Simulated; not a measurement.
Two isomers of CH6AlBO: A = `OC[BH][AlH2]`, B = `[BH2][AlH][O]C`.

Gas-phase electronic energies from the program, PBE0-D4/def2-TZVP geometries. CCSD(T)/CBS is the MP2 limit (def2-TZVPP, def2-QZVPP) plus CCSD(T) − MP2 in def2-TZVPP, frozen cores. DFT in def2-TZVPP. Each species was taken in one conformer, which may not be the lowest.

Problem. Which is lower in electronic energy at CCSD(T)/CBS, and by how much? (Best estimate.)

Solution. The program gave: B, by 136.0 kJ/mol.

Problem. Give E(B) − E(A) in kJ/mol with HF/def2-TZVPP, BLYP-D4, CCSD/def2-TZVPP, CCSD(T)/def2-TZVPP, LDA (SPW92), B2PLYP, PBE0-D4. (Estimate.)

Solution. The program gave: HF/def2-TZVPP -149.2, BLYP-D4 -133.7, CCSD/def2-TZVPP -139.6, CCSD(T)/def2-TZVPP -138.0, LDA (SPW92) -109.6, B2PLYP -140.7, PBE0-D4 -122.6. None reverses the order clearly.

Problem. Does the order hold for the free energy at 298.15 K (harmonic terms from PBE0-D4)? (Estimate.)

Solution. Computed: Yes: G(B) − G(A) = -131.6 kJ/mol, for one conformer each.

Largest T1 diagnostic: 0.012.

Leaving LDA and LC-ωPBE aside and taking each functional with its dispersion term where it has one, the values, not all of them listed here, spread over 24.8 kJ/mol, from BHLYP-D4 to revPBE-D4. LDA lies +8.3 kJ/mol from PBE without D4. From PBE to PBE0 (25 % exact exchange), in def2-TZVPP and without D4, E(B) − E(A) moves by −4.6 kJ/mol.

Wall times of runs on species here (10 atoms): revPBE-D4/def2-TZVPP single point (2 runs), 2.4 to 2.6 s each; LC-wPBE/def2-TZVPP single point (2 runs), 3.2 to 3.3 s each; MP2/def2-QZVPP single point (2 runs), 23 to 26 s each; PBE0-D4/def2-TZVP vibrational analysis (2 runs), 2.2 to 2.5 min each. They ran on 2 threads of Arm Neoverse V1 or Arm Neoverse V2. The hosts were shared, and the program was a development build.
